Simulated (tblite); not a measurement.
Run record: molecular-dynamics run, `C[SiH2][Si@H](C)F`.

Computed with GFN2-xTB (tblite), gas phase: Langevin dynamics at 600 K from the optimised GFN2-xTB geometry, time step 0.5 fs, friction 0.01 fs⁻¹, 2000 steps. A driver script takes a list of jobs; this job's settings line and coordinates (Å) are shown. «temperature» is in K, «steps» counts time steps and «every» is the stride of the printed frames; «frames» go on to single points.

Command:
```bash
OMP_NUM_THREADS=1 python probes_run.py task.json out
```

Input:
```
{"job": {"kind": "md", "xc": "GFN2-xTB", "basis": "xTB", "temperature": 600, "steps": 2000, "every": 50, "frames": 5}, "charge": 0, "multiplicity": 1}
C     -2.490731     0.041788    -0.418055
Si    -0.956910    -0.513446     0.556745
Si     0.897644     0.713907    -0.074154
C      2.512412    -0.281907    -0.060275
F      1.125853     1.891610     1.022953
H     -2.725794     1.084890    -0.224169
H     -3.363561    -0.545817    -0.148995
H     -2.341320    -0.066480    -1.489041
H     -1.273778    -0.408300     1.989968
H     -0.754894    -1.948943     0.293062
H      0.823234     1.498762    -1.309868
H      2.524422    -1.036531    -0.840632
H      2.647608    -0.791940     0.890182
H      3.375137     0.361933    -0.209886
```

**Question.** Estimate the output. One trajectory will do; the random numbers aren't given.

**Answer.** 
```
t/fs     T/K      E/eV
    0.0   464.8   -465.44601
   25.0   342.8   -464.91831
   50.0   380.3   -464.87724
   75.0   484.1   -464.76224
  100.0   595.8   -464.72625
  125.0   773.0   -464.77960
  150.0   792.9   -464.91787
  175.0   724.2   -464.43449
  200.0   795.4   -464.53376
  225.0   777.8   -464.73297
  250.0   780.0   -464.60148
  275.0   591.5   -464.37806
  300.0   696.8   -464.74757
  325.0   615.6   -464.74026
  350.0   625.7   -464.79248
  375.0   654.2   -464.88457
  400.0   551.7   -464.66128
  425.0   520.4   -464.51823
  450.0   596.8   -464.48272
  475.0   770.6   -464.61143
  500.0   601.2   -464.66218
  525.0   608.5   -464.55369
  550.0   775.4   -464.60684
  575.0   682.8   -464.30318
  600.0   739.4   -464.34853
  625.0   590.1   -464.36124
  650.0   727.2   -464.38029
  675.0  1124.6   -464.98416
  700.0   560.6   -464.05149
  725.0   764.7   -464.45343
  750.0   711.9   -464.42995
  775.0   506.8   -464.45502
  800.0   550.9   -464.73372
  825.0   393.1   -464.36704
  850.0   425.5   -464.60083
  875.0   495.8   -464.79978
  900.0   440.3   -464.71787
  925.0   446.2   -464.71215
  950.0   318.9   -464.61198
  975.0   576.4   -465.01104
 1000.0   449.3   -464.57000
```

E is the potential energy; T comes from the kinetic energy over all 3N coordinates.

**Question.** Sum up the printed frames.

**Answer.** 41 frames over 1000 fs. T runs from 319 K (950 fs) to 1125 K (675 fs), with a mean of 610 K over all frames and 595 K from 500 fs on. E starts at -465.446 eV, peaks 1.395 eV above that at 700 fs, and averages 0.888 eV above it from 500 fs on.

**Question.** Give the last frame.

**Answer.** 1.96 Å rms from the start after alignment:
```
atom  x, y, z in Å  |  force x, y, z in eV/Å
C1     -1.294   -1.090    1.059   -1.934   1.137   0.176
Si2    -0.596    0.674    0.977    0.442   0.169  -0.052
Si3     1.655    0.154    0.223   -1.883   0.455  -1.429
C4      2.541   -1.475    0.281   -0.179  -2.524  -1.745
F5      2.465    1.014    1.242    1.367   1.340   1.488
H6     -0.867   -1.585    1.879    0.105  -0.727   1.352
H7     -0.977   -1.658    0.220   -0.185  -0.328  -0.924
H8     -2.439   -1.062    1.141    1.721  -0.369  -0.101
H9     -1.401    1.202   -0.179    0.329   0.236   0.511
H10    -0.767    1.539    2.325    0.117  -0.863  -1.364
H11     1.980    0.780   -1.060   -0.050   0.048  -0.127
H12     3.464   -1.733   -0.291   -0.676   0.926  -0.023
H13     1.857   -2.340   -0.014    0.652   1.000   0.625
H14     2.853   -1.601    1.272    0.173  -0.499   1.612
```

Hardware: one thread, AMD EPYC 9R45 (x86_64), shared host with 96 logical CPUs at a one-minute load of 4.0. Cost: 6.3 s of wall time, 0.18 GiB resident at most.
